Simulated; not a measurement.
Question: These are the eigenvalues of the occupied orbitals of an atom or ion with whole-number occupations (eV). Calculated with a radial shooting solver on a logarithmic mesh with Libxc functionals: scalar-relativistic Kohn-Sham, PBE, spin-polarised, spherical densities, point nucleus.

| orbital | eigenvalue |
|---|---|
| 1s up | -126064.0 |
| 1s down | -126064.0 |
| 2s up | -24188.15 |
| 2s down | -24187.61 |
| 2p up | -19910.14 |
| 2p down | -19909.67 |
| 3s up | -6466.740 |
| 3s down | -6466.505 |
| 3p up | -5289.212 |
| 3p down | -5288.956 |
| 3d up | -4324.184 |
| 3d down | -4323.771 |
| 4s up | -1967.682 |
| 4s down | -1967.194 |
| 4p up | -1582.889 |
| 4p down | -1582.443 |
| 4d up | -1215.471 |
| 4d down | -1214.941 |
| 4f up | -833.2718 |
| 4f down | -832.7043 |
| 5s up | -731.6615 |
| 5s down | -729.3977 |
| 5p up | -605.5775 |
| 5p down | -602.9954 |
| 5d up | -475.1611 |
| 5d down | -472.5008 |

Which element is it, and in what charge state? The configuration may be excited. Open shells, if any, are filled with parallel spins first.

Answer: Z = 95, americium, charge +19: Am19+ in [Xe] 4f14 5d8. The list shows which subshells hold electrons but not how many an open one holds; the 1s level, -4632.8 hartree, gives Z - s = 96.3 by -(Z - s)^2/2, which with screening and relativity narrows Z to a few neighbours, and the depths of the outer levels then fix element, charge and occupations together.

The calculation behind this took 2.9 s of wall time on one thread (processor not recorded).
